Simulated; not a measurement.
Which is lower?

Two relaxed structures of C2H5BN (charge +1), closed shell (PBE0-D4/def2-TZVP; forces vanish, vibrations not checked).

A:

```
9
angstrom
B -0.4013 1.3294 -0.5813
C 0.5439 0.3481 0.2249
N 0.0832 -0.9926 0.3082
C -0.3182 -2.0519 0.3522
H -0.0183 2.4498 -0.6524
H -1.4133 0.9431 -1.0677
H 1.5414 0.3227 -0.2316
H 0.6793 0.7111 1.2515
H -0.6967 -3.0598 0.3961
```

B:

```xyz
9
angstrom
B 0.3231 0.3338 0.5538
C 0.0300 1.2122 -0.6497
N -0.0976 -1.1183 0.5125
C -0.4122 -2.2114 0.5032
H -0.1927 2.2384 -0.3441
H -0.7085 0.8454 -1.3612
H 0.9971 1.2924 -1.1818
H 0.8937 0.5948 1.5598
H -0.7107 -3.2488 0.4946
```

Basis: def2-TZVPP; cores frozen in the correlated methods. B3LYP uses VWN-RPA correlation.

Which structure is lower at CCSD(T), and by how much? (An estimate is asked for; the value comes from the calculation.)

The calculation gives: B, by 1.322 eV (electronic energy, against the other). By their contacts, A is C₂H₅BN ([BH2][CH2][N][CH]), total charge +1 and B is C₂H₅BN ([CH][N][BH][CH3]), total charge +1.

All methods give the same order:

```
   method  E(B) − E(A) (eV)
   PBE-D4            -1.295
r2SCAN-D4            -1.356
  PBE0-D4            -1.294
 B3LYP-D4            -1.306
  wB97M-V            -1.337
       HF            -1.306
      MP2            -1.330
     CCSD            -1.315
  CCSD(T)            -1.322
```

No T1 diagnostic of these runs exceeds 0.014.

Labels in which every atom is bracketed show which atoms are joined, not bond orders.

For scale, one of the runs: CCSD(T)/def2-TZVPP, 194 basis functions, launched by `dft run in.yaml --threads 2 --pin off --events-out ev --progress --plain --max-ram 4352MiB`. Hardware: 2 CPU threads of an Intel Xeon 6975P-C, shared host. Wall time 16 s; peak host memory 2.4 GiB.
